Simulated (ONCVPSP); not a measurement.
# Ce (Z = 58) ONCV: all-electron and pseudo phase curves

* Element: cerium (Ce)
* Generator: ONCVPSP 4.0.1
* Type: optimised norm-conserving Vanderbilt (ONCV)
* Functional: LDA (Perdew-Wang 92)
* Relativity: scalar-relativistic
* Frozen core: [Kr] 4d10
* Valence charge: 12
* Reference configuration: 4f0.5 5s2 5p6 5d1.5 6s2
* Partial waves: 5s+6s: rc 2.25 bohr, ncon 4, nbas 8, qcut 6.1 1/bohr, 2 projectors; 5p: rc 1.85 bohr, ncon 4, nbas 7, qcut 3.5 1/bohr, 2 projectors, debl 2.4 Ha; 5d: rc 4.00 bohr, ncon 4, nbas 9, qcut 3.1 1/bohr, 2 projectors, debl 2.6 Ha; 4f: rc 1.55 bohr, ncon 4, nbas 9, qcut 10.4 1/bohr, 3 projectors, debl 1.4 Ha
* Local potential: polynomial inside 1.35 bohr (lpopt 5, dvloc0 0 Ha)
* Core correction: none

The phase is arctan(r·R′/R) of the radial function R(r), unwrapped; energies in Ha, scanned from -3 to 5 Ha. A pole is an energy at which the radial function vanishes at the test radius. The pseudo phase is shifted by a multiple of π to meet the all-electron one at the reference energy, and phase errors are pseudo minus all-electron; the curves can meet again beyond the range given. Levels narrower than the energy grid can be missing from the lists of poles. Where the grid stepped over a known ghost or core level, its pole and its step of π were put in at the level’s energy.

```csv
channel,radius (bohr),reference energy (Ha),"poles, all-electron","poles, pseudo",unbroken range about the reference energy with phases within 0.05 rad,phase error 1 Ha above the reference energy (rad)
s,2.28,-0.15,"-1.23, 4.05","-1.29, -1.23, 4.00",above -1.3,-0.000
p,1.88,-0.90,0.65,0.65,below 3.5,-0.000
d,4.07,-0.14,"-0.04, 1.26, 3.38","-0.04, 1.44, 3.39, 3.93",below 0.2,+0.087
f,1.57,-0.31,0.18,0.18,the whole range,+0.000
```

Note: ghosts flagged at negative energy: s at -35.2 eV; GHOST(+) flagged for d at 95.6 eV, p at 146.1 eV. A true bound ghost makes a file unfit for plane-wave use.

Phases in the s channel:

```json
{"E (Ha)": "-2.98", "all-electron": "1.242", "pseudo": "4.383"}
{"E (Ha)": "-2.54", "all-electron": "1.125", "pseudo": "4.266"}
{"E (Ha)": "-2.10", "all-electron": "0.675", "pseudo": "3.816"}
{"E (Ha)": "-1.66", "all-electron": "-1.153", "pseudo": "1.988"}
{"E (Ha)": "-1.22", "all-electron": "-1.573", "pseudo": "-1.573"}
{"E (Ha)": "-0.78", "all-electron": "-1.717", "pseudo": "-1.717"}
{"E (Ha)": "-0.34", "all-electron": "-1.835", "pseudo": "-1.835"}
{"E (Ha)": "0.10", "all-electron": "-2.005", "pseudo": "-2.005"}
{"E (Ha)": "0.54", "all-electron": "-2.392", "pseudo": "-2.392"}
{"E (Ha)": "0.98", "all-electron": "-3.413", "pseudo": "-3.414"}
{"E (Ha)": "1.42", "all-electron": "-4.160", "pseudo": "-4.161"}
{"E (Ha)": "1.86", "all-electron": "-4.415", "pseudo": "-4.416"}
{"E (Ha)": "2.30", "all-electron": "-4.531", "pseudo": "-4.533"}
{"E (Ha)": "2.74", "all-electron": "-4.599", "pseudo": "-4.601"}
{"E (Ha)": "3.18", "all-electron": "-4.646", "pseudo": "-4.648"}
{"E (Ha)": "3.62", "all-electron": "-4.682", "pseudo": "-4.685"}
{"E (Ha)": "4.06", "all-electron": "-4.713", "pseudo": "-4.717"}
{"E (Ha)": "4.50", "all-electron": "-4.742", "pseudo": "-4.747"}
{"E (Ha)": "4.94", "all-electron": "-4.771", "pseudo": "-4.781"}
```

Timing: the ONCVPSP run behind this took 7.5 s of wall time on one thread (processor not recorded).
